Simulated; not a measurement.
`P[SiH2]Cl` + `C1N[SiH2]1` → `PN1C[SiH2]1` + `[SiH3]Cl` at 700 K and 1 bar (cleavage of the P–Si bond).

Calculated with an electronic-structure code (gas phase, PBE0-D4/def2-TZVP geometries, no zero-point term in ΔE). CBS: MP2 limit from def2 TZ/QZ plus the TZ coupled-cluster correction, frozen cores. This one scheme is used for every species. Each species was taken in one conformer, which may not be the lowest.

| species | CCSD(T)/CBS energy (Eh) | H − E (kJ/mol) | S (J/(mol·K)) |
| --- | --- | --- | --- |
| `P[SiH2]Cl` | -1092.24436 | 153.5 | 399.5 |
| `C1N[SiH2]1` | -384.79623 | 206.6 | 348.7 |
| `PN1C[SiH2]1` | -726.33407 | 246.6 | 426.9 |
| `[SiH3]Cl` | -750.69636 | 107.0 | 306.3 |

H − E and S are ideal-gas, rigid-rotor, harmonic terms from PBE0-D4/def2-TZVP, for one conformer and one mirror image of each species. 1 Eh = 2625.50 kJ/mol, R = 8.31446 J/(mol·K).

By hand: ΔE, ΔH, ΔS and ΔG.

ΔE = (-726.33407) + (-750.69636) − (-1092.24436) − (-384.79623) = 0.01016 Eh = 26.7 kJ/mol. Δ(H − E) = 246.6 + 107.0 − 153.5 − 206.6 = -6.5, so ΔH = 20.2 kJ/mol. ΔS = 426.9 + 306.3 − 399.5 − 348.7 = -15.0 J/(mol·K). ΔG = 20.2 − 700 × (-15.0)/1000 = 30.7 kJ/mol.

By hand: the equilibrium constant, and the temperature at which ΔG would vanish if ΔH and ΔS stayed fixed.

log₁₀ K = −ΔG/(RT ln 10) = -2.3. ΔH and −TΔS have one sign here, so there is no such temperature.

TΔS isn't small against ΔH here. A doubt of 5 kJ/mol in ΔE shifts log₁₀ K by 0.4 here. Other conformers and mirror images would add mixing entropy, several J/(mol·K) or more a flexible species. These are equilibria of isolated gas molecules and say nothing of rates. Largest T1 diagnostic: 0.013 (customary marks: 0.02 for closed shells, 0.045 for open ones).

Wall-clock times of runs on species here (5 to 10 atoms): PBE0-D4/def2-TZVP relaxation (4 runs), 5.5 to 45 s each; PBE0-D4/def2-TZVP vibrational analysis (4 runs), 13 s to 3.1 min each. They ran on 2 threads of Arm Neoverse V1 (where recorded). Some hosts were shared with other jobs. The program was a development build.
